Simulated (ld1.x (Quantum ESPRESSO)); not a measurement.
**PBE ultrasoft dataset for H (Z = 1), scalar-relativistic all-electron reference.**

The input file (ld1.x (Quantum ESPRESSO) 7.5):

```
&input
   title='H', zed=1., rel=1, dft='PBE', iswitch=3,
   config='1s0.5',
   nld=1, rlderiv=1.30, eminld=-3.0, emaxld=5.0, deld=0.02
 /
 &inputp
   pseudotype=3, tm=.true., lloc=-1, rcloc=1.00,
   nlcc=.false.,
   which_augfun='PSQ', rmatch_augfun_nc=.true.,
   file_pseudopw='H.UPF', file_wfcaegen='ae.wfc', file_wfcncgen='nc.wfc', file_beta='beta', file_chi='chi', file_wfcusgen='us.wfc'
 /
2
1S  1  0   0.50   0.00  0.90  1.20  0.0
1S  1  0   0.00  -0.10  0.90  1.20  0.0
 &test
   configts(1)='1s0.5'
 /
```

Command:

```bash
ld1.x < H.in > H.out
```

The program printed (shortened: banner, matrices, multipoles, cross overlaps and the repeated all-electron block are left out):

```
Program LD1 v.7.5
     --------------------------- All-electron run ----------------------------

     H
     scalar relativistic calculation

     atomic number is  1.00
     dft =PBE   lsd =0 sic =0 latt =0  beta=0.20 tr2=1.0E-14
     Exchange-correlation= PBE
                           (   1   4   3   4   0   0   0)
     mesh = 929 r(mesh) =  99.48432 a.u. xmin = -7.00 dx = 0.01250
     1 Ry =  13.60569312 eV, c = 137.03599908

     n l     nl                  e(Ry)          e(Ha)          e(eV)
     1 0     1S 1( 0.50)        -0.9320        -0.4660       -12.6809

     final scf error:  2.8E-15 reached in  14 iterations

     Etot =      -0.567897 Ry,      -0.283948 Ha,      -7.726632 eV

     Ekin =       0.559180 Ry,       0.279590 Ha,       7.608032 eV
     Encl =      -1.057504 Ry,      -0.528752 Ha,     -14.388075 eV
     Eh   =       0.165153 Ry,       0.082576 Ha,       2.247016 eV
     Exc  =      -0.234726 Ry,      -0.117363 Ha,      -3.193605 eV

     normalization and overlap integrals

     s(1S/1S) =  1.000000  <r> =   1.4210  <r2> =    2.7009  r(max) =   0.9394

     ------------------------ End of All-electron run ------------------------

     --------------------- Generating US pseudopotential ---------------------

      Generating local potential from pseudized AE potential:
      Matching radius rcloc =   1.0000

      Local pseudo, rcloc= 1.000 Estimated cut-off energy=    22.45 Ry
      Wfc-us  1S rcutus= 1.191  Estimated cut-off energy=    32.05 Ry
      Wfc-us  1S rcutus= 1.191  Estimated cut-off energy=    34.87 Ry

     Q pseudized with Bessel functions
     Expected ecutrho=     279.8788 due to l1=  0   l2=  0

     ------------------- End of pseudopotential generation -------------------

     Computing logarithmic derivative in   1.29210
     Computing logarithmic derivative in   1.29210
     Computing the partial wave expansion
     R is outside the sphere for l=    0 j= 0.00
     R is outside the sphere for l=    0 j= 0.00

     ---------------------- Testing the pseudopotential ----------------------

     H
     scalar relativistic calculation

     atomic number is  1.00   valence charge is  1.00
     dft =PBE   lsd =0 sic =0 latt =0  beta=0.20 tr2=1.0E-14
     mesh = 929 r(mesh) =  99.48432 xmin = -7.00 dx = 0.01250

     n l     nl             e AE (Ry)        e PS (Ry)    De AE-PS (Ry)
     1 0     1S   1( 0.50)       -0.93203       -0.93203        0.00000

     eps = 1.1E-16  iter =  4

     Etot =      -0.567897 Ry,      -0.283948 Ha,      -7.726632 eV
     Etotps =    -0.566985 Ry,      -0.283492 Ha,      -7.714222 eV

     Ekin =       0.498281 Ry,       0.249140 Ha,       6.779454 eV
     Encl =      -0.935010 Ry,      -0.467505 Ha,     -12.721456 eV
     Ehrt =       0.168377 Ry,       0.084189 Ha,       2.290889 eV
     Ecxc =      -0.252416 Ry,      -0.126208 Ha,      -3.434296 eV
     Epseu=      -0.046217 Ry,      -0.023108 Ha,      -0.628812 eV

     ---------------------- End of pseudopotential test ----------------------
```

Generation and configuration tests took about 0.3 s on one core of a shared server CPU.

Transferability test of the new file with ld1.x, input:

```
&input
   title='H', zed=1., rel=1, dft='PBE', iswitch=2,
   config='1s0.5'
 /
 &test
   file_pseudo='H.UPF', nconf=2,
   configts(1)='1s0.5',
   configts(2)='1s1'
 /
```

```bash
ld1.x < H.test.in > H.test.out
```

Pseudopotential blocks of its output, shortened (energy terms left out):

```
     ---------------------- Testing the pseudopotential ----------------------

     n l     nl             e AE (Ry)        e PS (Ry)    De AE-PS (Ry)
     1 0     1S   1( 0.50)       -0.93203       -0.93203        0.00000

     eps = 1.1E-16  iter =  4

     Etot =      -0.567897 Ry,      -0.283948 Ha,      -7.726632 eV
     Etotps =    -0.566985 Ry,      -0.283492 Ha,      -7.714222 eV

     ---------------------- End of pseudopotential test ----------------------
```

The test run then stopped with an error in chargeps: “negative rho”.
